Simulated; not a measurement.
CH3BClFO can be A, `BOC(F)Cl`, or B, `BC(O)(F)Cl`.

Program: an electronic-structure code. Geometries: PBE0-D4/def2-TZVP. ΔE: electronic, gas phase. CCSD(T)/CBS is the MP2 limit (def2-TZVPP, def2-QZVPP) plus CCSD(T) − MP2 in def2-TZVPP, frozen cores. Functionals use def2-TZVPP. One conformer a species, not always the lowest. Close contacts that the SMILES don't draw, and that count in the energies: O···B 1.81 Å in `BC(O)(F)Cl`.

A:

Z-matrix (Å, degrees):
```
C
O 1 1.371
Cl 1 1.773 2 109.9
F 1 1.342 2 108.2 3 118.7
H 1 1.092 2 112.5 3 -120.2
B 2 1.356 1 121.3 3 114.7
H 6 1.199 2 119.5 1 0.2
H 6 1.191 2 116.4 1 180.0
```

B:

Z-matrix (Å, degrees):
```
B
O 1 1.810
C 1 1.545 2 50.8
H 1 1.192 2 108.6 3 -109.4
H 1 1.187 2 108.0 3 113.8
H 2 0.968 1 109.6 3 97.6
F 3 1.346 1 121.2 2 -102.6
Cl 3 1.742 1 125.0 2 103.6
```

Task: Which isomer does CCSD(T)/CBS put lower? Give the gap. (Estimate.)

Result: the program gave: A, by 154.2 kJ/mol.

Task: Give E(B) − E(A) in kJ/mol with HF/def2-TZVPP, CCSD/def2-TZVPP, MP2/def2-TZVPP, B2PLYP, BLYP-D4, LDA (SPW92), CCSD(T)/def2-TZVPP. (An estimate is asked.)

Result: Computed: HF/def2-TZVPP 192.0, CCSD/def2-TZVPP 160.2, MP2/def2-TZVPP 153.9, B2PLYP 159.4, BLYP-D4 152.4, LDA (SPW92) 133.0, CCSD(T)/def2-TZVPP 155.3. None reverses the order clearly.

Task: Does the order hold for the free energy at 298.15 K (harmonic terms from PBE0-D4)? (Best estimate.)

Result: The calculation gave: Yes: G(B) − G(A) = +151.7 kJ/mol, for one conformer each.

Largest T1 diagnostic: 0.013.

From r2SCAN to r2SCAN0 (25 % exact exchange), in def2-TZVPP and without D4, E(B) − E(A) moves by +6.4 kJ/mol. At CCSD(T), def2-SVP lies +6.4 kJ/mol from the extrapolated value and def2-TZVPP +1.1 kJ/mol.

Wall-clock times of runs on species here (8 atoms): BLYP-D4/def2-TZVPP single point (2 runs), 2.8 to 3.2 s each; PBE0-D4/def2-TZVPP single point (2 runs), 3.8 to 4 s each; CCSD(T)/def2-SVP single point (2 runs), 4.8 to 6 s each; PBE0-D4/def2-TZVP relaxation (2 runs), 54 to 66 s each; CCSD(T)/def2-TZVPP single point (2 runs), 2.3 to 2.7 min each; PBE0-D4/def2-TZVP vibrational analysis (2 runs), 2.6 to 2.7 min each. They ran on 2 threads of Arm Neoverse V1. The hosts were shared, and the program was a development build.
